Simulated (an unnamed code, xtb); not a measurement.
Final energies of isopropylamine (drawn as CC(C)N), multiplicity 1 in kcal/mol relative to the start "reference geometry (rough xTB geometry)", each level at its own relaxed geometry (xtb for GFN2-xTB, else the unnamed code in def2-TZVP; the unnamed code runs restricted). A few starts can't show that the lowest structure is among them.

The structure taken as zero, at PBE0-D3(BJ)/def2-TZVP:

```xyz
13

C     -0.6156     1.1139     0.5551
C     -0.0848     0.0182    -0.3501
C      1.3439    -0.3490     0.0044
N     -0.9257    -1.1642    -0.2012
H     -0.0087     2.0182     0.4715
H     -0.6053     0.7785     1.5953
H     -1.6449     1.3769     0.2948
H     -0.0881     0.4031    -1.3843
H      1.7233    -1.1373    -0.6520
H      1.3928    -0.7136     1.0336
H      2.0054     0.5146    -0.0942
H     -0.6093    -1.9050    -0.8154
H     -1.8829    -0.9542    -0.4575
```
Charge 0, spin multiplicity 1.

| start | ends at PBE0-D3(BJ) as | GFN2-xTB | PBE0-D3(BJ) |
|---|---|---|---|
| torsions set: C1-C2-C3-H9 = 180 deg, C1-C2-N4-H12 = 0 deg | same bonds (C1); against the zero: another conformation, C–C–N–H torsions 54/62/63/179° against 60/178° | -1.1 | 0.3 |
| reference geometry (rough xTB geometry) | same bonds (Cs) | 0.0 | 0.0 |
